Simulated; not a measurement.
Program: an electronic-structure code.

input.yaml

```yaml
crystal:
  periodic: [false, false, false]
  atoms:
    - { symbol: B, position_ang: [-0.012031, -0.036639, -0.001106] }
    - { symbol: O, position_ang: [0.030705, -0.117403, 1.345382] }
    - { symbol: H, position_ang: [-0.906811, -0.162259, 1.737909] }
    - { symbol: Cl, position_ang: [1.550957, 0.051174, -0.873169] }
    - { symbol: Cl, position_ang: [-1.572319, -0.016273, -0.911915] }
basis:
  gaussian: { orbitals: STO-3G }
hamiltonian:
  xc: b3lyp
md:
  timestep: 10.0
  n_steps: 25
  ensemble: nvt_nose_hoover
  temperature: 1000.0
  initial_velocities: maxwell_boltzmann
  seed: 675437
  nose_hoover: { tau: 300.0, chain_length: 1 }
```

Command:

```bash
$ dft run input.yaml --threads 1 --pin off --max-ram 2048MiB --backend cpu --events-out ev --progress --plain --runs-dir out
```

Task: Is this a sound run?

Result: The time step is many times too long. The program accepted the input, but its numbers aren't properties of this system. The calculation hadn't finished when its time ran out.

```
md step     0: t =     0.00 fs  T =  1000.0 K  F+E_penalty+E_count = -27478.63656843 eV  E_kin = 0.387780 eV  conserved = -27478.24878843 eV  (20 SCF iters)
md step     1: t =    10.00 fs  T =  6244.7 K  F+E_penalty+E_count = -27478.06875728 eV  E_kin = 2.421581 eV  conserved = -27475.64364073 eV  (25 SCF iters)
md step     2: t =    20.00 fs  T = 25415.4 K  F+E_penalty+E_count = -27472.74849088 eV  E_kin = 9.855582 eV  conserved = -27462.75310256 eV  (59 SCF iters)
md step     3: t =    30.00 fs  T =     4.2 K  F+E_penalty+E_count = -27042.84575508 eV  E_kin = 0.001626 eV  conserved = 107197.77390445 eV  (75 SCF iters)
Error: SIGTERM received: run cancelled behind 482 evaluations of the mean field
```

The B3LYP/STO-3G dynamics run behind this (5 atoms in its input) was stopped at its time limit after 90 s of wall time on one thread of Intel Xeon Platinum 8175M (Skylake/Cascade Lake), with a peak memory of 0.11 GiB. The host was shared, so the time is rough. The program was a development build.
